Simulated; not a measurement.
Computed with an electronic-structure code on PBE0-D4/def2-TZVP structures; ΔE is electronic, products minus reactants. CBS: MP2 limit from def2 TZ/QZ plus the TZ coupled-cluster correction, frozen cores. This one scheme is used for every species. DFT in def2-TZVPP. B3LYP here is the variant with VWN-RPA as its local correlation; programs differ in this. One conformer a species, not always the lowest.

Reaction (formal exchange of groups at a B–Si bond): `B[SiH2]C(=N)O` + `C=C=O` → `BC=C=O` + `N=C(O)[SiH3]`

```tsv
level	ΔE (kJ/mol)	difference from CCSD(T)/CBS
PBE-D4	-124.0	-0.4
r2SCAN-D4	-128.8	-5.2
PBE0-D4	-123.2	0.4
B3LYP-D4	-124.9	-1.3
ωB97X-V	-120.9	2.7
ωB97M-V	-127.0	-3.4
B2PLYP	-128.8	-5.2
PBE	-124.8	-1.2
r2SCAN	-129.2	-5.6
PBE0	-124.1	-0.5
B3LYP	-126.0	-2.4
HF/def2-TZVPP	-123.4	0.2
MP2/def2-TZVPP	-133.4	-9.8
SCS-MP2/def2-TZVPP	-128.7	-5.1
CCSD/def2-TZVPP	-120.3	3.3
CCSD(T)/def2-TZVPP	-123.2	0.4
HF/def2-QZVPP	-124.2	-0.6
MP2/def2-QZVPP	-133.9	-10.3
SCS-MP2/def2-QZVPP	-129.0	-5.4
HF/CBS(def2)	-124.3	-0.7
MP2/CBS(def2)	-133.8	-10.2
CCSD/CBS(def2)	-120.7	2.9
CCSD(T)/CBS	-123.6	0
```

Largest T1 diagnostic among the species: 0.017.

CCSD(T)/CBS has its own doubt, a few kJ/mol and more with outer-core shells, so smaller differences from it don't rank the levels.

Wall-clock times of runs on species here (5 to 11 atoms): PBE-D4/def2-TZVPP single point (4 runs), 0.85 to 2.5 s each on 2 to 4 threads; CCSD(T)/def2-QZVPP single point, 61 s on 2 threads. They ran on various Arm Neoverse and Intel Xeon processors (where recorded). Some hosts were shared with other jobs. The program was a development build.
